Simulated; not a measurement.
Reactions of C2H4FNSi (`FC1=C([SiH3])N1`).

Calculated with an electronic-structure code (gas phase, PBE0-D4/def2-TZVP geometries, no zero-point term in ΔE). CBS: MP2 limit from def2 TZ/QZ plus the TZ coupled-cluster correction, frozen cores. This one scheme is used for every species. DFT in def2-TZVPP. One conformer a species, not always the lowest.

| reaction | HF/CBS(def2) (kJ/mol) | B2PLYP (kJ/mol) | PBE-D4 (kJ/mol) |
| --- | --- | --- | --- |
| `FC1=C([SiH3])N1` + `[OH][Al]([O][SiH3])[O][SiH3]` → `[SiH3][O][Al]([O][SiH3])[O][SiH3]` + `FC1=CN1` | -90 | -64 | -47 |
| `FC1=C([SiH3])N1` + `[OH][Al]([SH])[Cl]` → `[SiH3][O][Al]([SH])[Cl]` + `FC1=CN1` | -88 | -63 | -46 |
| `FC1=C([SiH3])N1` + `CC(F)S` → `CC(F)S[SiH3]` + `FC1=CN1` | -2 | -1 | -7 |
| `FC1=C([SiH3])N1` + `F[Si](F)(F)F` → `F[Si](F)(F)[SiH3]` + `FC1=C(F)N1` | 343 | 323 | 277 |
| `FC1=C([SiH3])N1` + `C=C[SiH](C)O` → `C=C[SiH](C)O[SiH3]` + `FC1=CN1` | -84 | -62 | -49 |
| `FC1=C([SiH3])N1` + `BS` → `BS[SiH3]` + `FC1=CN1` | -4 | 1 | -3 |
| `FC1=C([SiH3])N1` + `FC[SiH](F)F` → `F[SiH](F)[SiH3]` + `FCC1=C(F)N1` | 62 | 56 | 36 |
| `FC1=C([SiH3])N1` + `O[SiH](O)S` → `O[SiH](O)S[SiH3]` + `FC1=CN1` | -17 | -14 | -20 |

Problem. Give the CCSD(T)/CBS values in the same order. (Best estimate.)

Solution. Computed: -65, -65, -8, 325, -66, -6, 57, -22 kJ/mol.

Largest T1 diagnostic: 0.015, for `BS`.

Wall-clock times of runs on species here: PBE0-D4/def2-TZVP vibrational analysis (18 runs), 8 s to 7.6 min each. They ran on 2 to 8 threads of various AMD EPYC, Arm Neoverse and Intel Xeon processors (where recorded), plus one NVIDIA H100 GPU for 2 of the runs. Some shared hosts and GPUs; development build.
